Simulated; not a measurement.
Species: Fm2+. Configuration: [Rn] 5f12 (the NIST ground configuration).

All-electron calculation, Dirac Kohn-Sham, Slater X-alpha with alpha = 0.792, spin-unpolarised, spherical densities, finite nucleus; open shells fill j = l - 1/2 first; Fermi nuclear charge, rms radius 5.89 fm (estimated from 0.836 A^(1/3) + 0.57 fm). Program: a radial shooting solver on a logarithmic mesh with Libxc functionals.

Energy parts (eV):
total: -951124.05
kinetic: 1223937.53
electron-nucleus: -2507694.47
Hartree: 349906.40
exchange: -17273.51

Orbitals (lengths in bohr, moments of r in powers of bohr; <r^-3> diverges for s and p1/2; r(max) is where P^2 peaks):
orbital,occ.,eigenvalue (eV),<r^-3>,r(max),small-component weight
1s1/2,2,-142282.6,-,0.006923,1.55e-01
2s1/2,2,-27500.39,-,0.04252,3.73e-02
2p1/2,2,-26658.12,-,0.02948,3.76e-02
2p3/2,4,-20795.75,48180,0.03952,3.05e-02
3s1/2,2,-7140.641,-,0.1206,1.30e-02
3p1/2,2,-6742.270,-,0.1109,1.30e-02
3p3/2,4,-5360.886,12420,0.1306,1.09e-02
3d3/2,4,-4727.266,2233,0.09964,1.08e-02
3d5/2,6,-4461.254,1627,0.1047,1.03e-02
4s1/2,2,-1916.784,-,0.2672,4.87e-03
4p1/2,2,-1729.825,-,0.2621,4.78e-03
4p3/2,4,-1353.917,3438,0.2994,3.97e-03
4d3/2,4,-1056.615,591.5,0.2858,3.76e-03
4d5/2,6,-989.6980,418.1,0.2960,3.57e-03
4f5/2,6,-597.1290,108.8,0.2466,3.23e-03
4f7/2,8,-578.4685,100.5,0.2510,3.16e-03
5s1/2,2,-451.8509,-,0.5427,1.70e-03
5p1/2,2,-374.0169,-,0.5530,1.60e-03
5p3/2,4,-276.0337,889.6,0.6273,1.29e-03
5d3/2,4,-161.5547,131.3,0.6632,1.07e-03
5d5/2,6,-147.0350,90.80,0.6865,1.00e-03
5f5/2,6,-22.0286,12.59,0.8119,5.37e-04
5f7/2,6,-19.9865,11.19,0.8294,5.07e-04
6s1/2,2,-75.4814,-,1.139,4.08e-04
6p1/2,2,-52.2236,-,1.231,3.27e-04
6p3/2,4,-37.1419,126.0,1.451,2.25e-04

The highest occupied level is 5f7/2 at -19.986 eV. Summed over all electrons, <r^2> = 51.41 bohr^2, which gives a Langevin (diamagnetic) susceptibility term of -40.7 x 10^-6 cm^3/mol. The density falls to 0.001 e/bohr^3 at r = 3.46 bohr. For comparison, the ionisation energy in NIST's Atomic Spectra Database is 23.2 eV (semi-empirical). In exact Kohn-Sham theory the highest level is minus the ionisation energy, but local and semilocal functionals leave it too shallow, through self-interaction and a potential that decays too fast; potentials with the right tail come closer.

Beside tabulated values, note that spin-unpolarised runs miss the spin-polarisation part of the exchange energy of open shells.

Time and hardware: the calculation behind this needed 0.25 s on one thread (processor not recorded).
